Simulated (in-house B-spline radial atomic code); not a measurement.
Binding energies in U⁺

NIST's tabulated ground configuration is [Rn] 5f3 7s2; each binding energy is the energy of the ion with one electron taken from that subshell, relaxed, less that of the parent. Level of theory: Dirac-Kohn-Sham PBE0, spherical fractional occupations, Fermi nucleus of rms radius 5.8571 fm; calculated with a B-spline radial code for spherical atoms. Energies include first-order Breit, QED and recoil terms.

Caution: exact exchange at fractional occupations of open shells leaves self-interaction of up to several eV.

```
subshell  X-ray name  binding energy (eV)   -ε (eV)  relaxation (eV)
      1s           K               115870  115852.0           -673.0
      2s          L1              21714.3   21692.3           -121.9
   2p1/2          L2              20992.3   20928.0           -162.2
   2p3/2          L3              17181.5   17100.1           -137.0
      3s          M1               5516.4    5503.3            -34.6
   3p1/2          M2               5169.4    5152.2            -37.9
   3p3/2          M3               4293.3    4267.9            -36.5
   3d3/2          M4               3742.9    3706.0            -44.6
   3d5/2          M5                 3566    3526.9            -44.3
      4s          N1               1429.8    1419.8            -15.2
   4p1/2          N2               1271.1    1260.5            -15.3
   4p3/2          N3               1042.9    1029.3            -15.8
   4d3/2          N4                788.3     773.6            -15.9
   4d5/2          N5                746.6     730.9            -16.2
   4f5/2          N6                411.8     394.7            -16.8
   4f7/2          N7                401.2     383.7            -17.0
      5s          O1                  332     325.3             -7.9
   5p1/2          O2                269.4     262.7             -7.6
   5p3/2          O3                215.7     208.1             -7.9
   5d3/2          O4                122.6     115.3             -7.3
   5d5/2          O5                114.7     107.2             -7.4
      6s          P1                62.92     58.26            -4.87
   6p1/2          P2                43.89     39.48            -4.54
   6p3/2          P3                34.77     30.22            -4.58
      5f           -                15.18      9.32            -5.73
      7s           -                12.98     10.53            -2.48
```

Relaxation = -ε minus the binding energy without Breit, QED and recoil terms. With a density functional, K lines can miss by some tenths of a per cent, more in light atoms. For a density functional the relaxation so defined is negative, because -ε of a Kohn-Sham level is smaller than the binding energy.

Emission lines follow as differences of binding energies, with λ = 12398.42 eV·Å / E:

```json
{"line": "K-L3", "holes": "1s → 2p3/2", "energy (eV)": "98688.1", "wavelength (Å)": "0.12563"}
{"line": "K-L2", "holes": "1s → 2p1/2", "energy (eV)": "94877.3", "wavelength (Å)": "0.13068"}
{"line": "K-M3", "holes": "1s → 3p3/2", "energy (eV)": "111576.3", "wavelength (Å)": "0.11112"}
{"line": "L3-M5", "holes": "2p3/2 → 3d5/2", "energy (eV)": "13615.5", "wavelength (Å)": "0.91061"}
{"line": "L2-M4", "holes": "2p1/2 → 3d3/2", "energy (eV)": "17249.4", "wavelength (Å)": "0.71877"}
{"line": "L1-M3", "holes": "2s → 3p3/2", "energy (eV)": "17421.0", "wavelength (Å)": "0.71169"}
{"line": "L3-M1", "holes": "2p3/2 → 3s", "energy (eV)": "11665.1", "wavelength (Å)": "1.0629"}
{"line": "L2-N4", "holes": "2p1/2 → 4d3/2", "energy (eV)": "20204.0", "wavelength (Å)": "0.61366"}
{"line": "M5-N7", "holes": "3d5/2 → 4f7/2", "energy (eV)": "3164.8", "wavelength (Å)": "3.9176"}
{"line": "M4-N6", "holes": "3d3/2 → 4f5/2", "energy (eV)": "3331.1", "wavelength (Å)": "3.722"}
```

(1) What screening constant σ does Moseley's law, E = (3/4)·13.6057 eV·(Z - σ)², need for K-L3?

Moseley's non-relativistic formula needs a falling, then negative, screening constant for heavy elements, because relativity binds the 1s electron more strongly than the formula allows.

(2) What does it cost to remove both a 3d5/2 and a 4p3/2 electron?

(3) What does it cost to remove both a 3d5/2 and a 6p3/2 electron?

(4) What does it cost to remove both a 5p1/2 and a 5d3/2 electron?

Results:

(1) σ = -6.34.

(2) 4653.8 eV, which is 44.95 eV more than the two single binding energies together.

(3) 3613 eV, which is 12.2 eV more than the two single binding energies together.

(4) 410.21 eV, which is 18.23 eV more than the two single binding energies together.

Timing: 40 timed runs behind this took 1.6 to 2.1 s of wall time each (median 1.7 s), on one thread (processor not recorded).
